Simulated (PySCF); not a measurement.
Computed IR spectrum (relative IR intensity) of a molecule C2H5N3Si. Geometry: B3LYP-D3(BJ)/def2-SVP. One conformer was computed; it need not be the lowest. Computed with B3LYP-D3(BJ)/def2-SVP (PySCF). Frequencies are harmonic and unscaled.

Lines under 2 % of the strongest are left out, and lines within 2 cm⁻¹ are merged.

ν (cm⁻¹): 117 (vw), 249 (m), 342 (s), 418 (w), 528 (w), 629 (w), 699 (w), 718 (w), 773 (w), 857 (w), 880 (w), 889 (m), 915 (m), 947 (vs), 1328 (vw), 1536 (m), 1641 (m), 1701 (vw), 2274 (m), 3052 (w), 3068 (m), 3583 (m), 3679 (m) (against the strongest line: vs over 80 %, s over 45 %, m over 15 %, w over 4 %, vw less)

Task: Identify the compound among the candidates.
(A) N[Si@H]1C=NC=N1
(B) N#C/N=C\[SiH2]N
(C) N#C/C=N/[SiH2]N
(D) N[SiH]1N=CC=N1

Result: D, N[SiH]1N=CC=N1
